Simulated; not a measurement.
Results of a calculation; reference values are marked as such.
All-electron atom: the neptunium ion Np67+ in [Ne] 3s2 3p5.75 3d8 4p0.25 (fractional occupations, a model configuration).

Level of theory: scalar-relativistic Kohn-Sham, PBE, spin-polarised, spherical densities, point nucleus; open shells are filled with parallel spins first (spin-orbit coupling, left out, can overturn this in heavy ions) (a radial shooting solver on a logarithmic mesh with Libxc functionals).

Energy parts (eV):
| part | energy |
|---|---|
| total | -662832.91 |
| kinetic | 802935.36 |
| electron-nucleus | -1546784.48 |
| Hartree | 89249.49 |
| exchange-correlation | -8233.29 |

Orbitals (lengths in bohr, moments of r in powers of bohr):
orbital  occ.  eigenvalue (eV)      <r^2>
1s up       1        -123929.8  0.0002531
1s down     1        -123928.1  0.0002531
2s up       1        -26977.42   0.003754
2s down     1        -26965.83   0.003752
2p up       3        -23111.96   0.003371
2p down     3        -23101.38   0.003369
3s up       1        -9928.091    0.02286
3s down     1        -9912.053    0.02288
3p up       3        -8837.856    0.02415
3p down  2.75        -8822.201    0.02418
3d up       5        -7988.274    0.01962
3d down     3        -7969.854    0.01965
4p up    0.25        -4616.293    0.09211
4p down     0        -4607.408    0.09208

The highest occupied level is 4p up at -4616.3 eV. Summed over all electrons, <r^2> = 0.3930 bohr^2, which gives a Langevin (diamagnetic) susceptibility term of -0.311 x 10^-6 cm^3/mol. Spin moment in Bohr magnetons: 2.5.

The calculation behind this needed 0.21 s on one thread (processor not recorded).
